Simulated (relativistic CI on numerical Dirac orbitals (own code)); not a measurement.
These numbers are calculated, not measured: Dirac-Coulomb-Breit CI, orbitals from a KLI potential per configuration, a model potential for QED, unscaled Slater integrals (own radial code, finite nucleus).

The strongest absorption lines from the ground level of an ion, among the configurations computed and to levels below about 695 eV (vacuum wavelength in Å, gf): 18.698 (2.3), 19.491 (2.6), 31.113 (5.7), 32.711 (2.4), 35.169 (0.95), 35.233 (0.28), 36.337 (0.53), 37.075 (0.65).

Question: Which ion is it?
A. Pa⁵³⁺
B. Md⁶³⁺
C. Cm⁵⁸⁺
D. Cm⁶⁰⁺

Answer: C. Cm⁵⁸⁺ has 38 electrons and the ground level 4s2 4p6 4d2 3F_2; the strongest line goes to 4s2 4p6 4d 4f 3G°_3. The pattern of lines fixes the number of electrons, and along that sequence the line energies rise steadily with the charge (about as its square where n changes within one kind of shell, about linearly where n is kept but much faster in heavy ions where fine structure, which grows about as Z⁴, sets the gap, and irregularly where shells cross), which fixes Z. Configurations outside the model, such as inner-shell arrays, can give stronger lines. At this charge energies of transitions that change n are usually good to better than 1 %, and those within a shell (Δn = 0) to a few per cent.

LS names give the leading component of a level, which can be under half, so a name can repeat, a term be missing and a line seem to break the LS rules.

Time and hardware: the calculation behind this took 2.1 s of wall time on one thread of Arm Neoverse N1. The host was shared, so the time is rough.
